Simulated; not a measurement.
Values are calculated unless marked as measured or tabulated.
All-electron atom: the actinium ion Ac38+ in [Kr] 4d10 4f5.

Code: a radial shooting solver on a logarithmic mesh with Libxc functionals. Model: scalar-relativistic Kohn-Sham, PBE, spin-polarised, spherical densities, finite nucleus; open shells are filled with parallel spins first (spin-orbit coupling, left out, can overturn this in heavy ions); Fermi nuclear charge, rms radius 5.6697 fm.

Energy parts (hartree):
part                       energy
total                 -24872.5960
kinetic                28963.8962
electron-nucleus      -59811.9908
Hartree                 6360.5882
exchange-correlation    -385.0896

Orbitals (lengths in bohr, moments of r in powers of bohr):
| orbital | occ. | eigenvalue (hartree) | <r^4> |
|---|---|---|---|
| 1s up | 1 | -3986.269 | 2.334e-07 |
| 1s down | 1 | -3986.270 | 2.334e-07 |
| 2s up | 1 | -780.2534 | 0.00003246 |
| 2s down | 1 | -780.2430 | 0.00003246 |
| 2p up | 3 | -664.3155 | 0.00002863 |
| 2p down | 3 | -664.3065 | 0.00002862 |
| 3s up | 1 | -234.8194 | 0.001129 |
| 3s down | 1 | -234.5378 | 0.001126 |
| 3p up | 3 | -202.2568 | 0.001306 |
| 3p down | 3 | -201.9621 | 0.001301 |
| 3d up | 5 | -172.6760 | 0.0009961 |
| 3d down | 5 | -172.4500 | 0.0009907 |
| 4s up | 1 | -94.54899 | 0.01963 |
| 4s down | 1 | -94.15484 | 0.01972 |
| 4p up | 3 | -83.24797 | 0.02502 |
| 4p down | 3 | -82.88190 | 0.02517 |
| 4d up | 5 | -71.74237 | 0.02782 |
| 4d down | 5 | -71.37672 | 0.02806 |
| 4f up | 5 | -60.20330 | 0.02358 |
| 4f down | 0 | -59.77108 | 0.02394 |

The highest occupied level is 4f up at -1638.2 eV. The density falls to 0.001 e/bohr^3 at r = 1.02 bohr. For comparison, the ionisation energy in NIST's Atomic Spectra Database is 1680 eV (theoretical). In exact Kohn-Sham theory the highest level is minus the ionisation energy, but local and semilocal functionals leave it too shallow, through self-interaction and a potential that decays too fast; potentials with the right tail come closer. Summed over all electrons, <r^2> = 3.513 bohr^2, which gives a Langevin (diamagnetic) susceptibility term of -2.78 x 10^-6 cm^3/mol. The electron density at the nucleus is 5.303e+06 e/bohr^3 (large components only).

Run time: the run behind this took 0.19 s on one thread (processor not recorded).
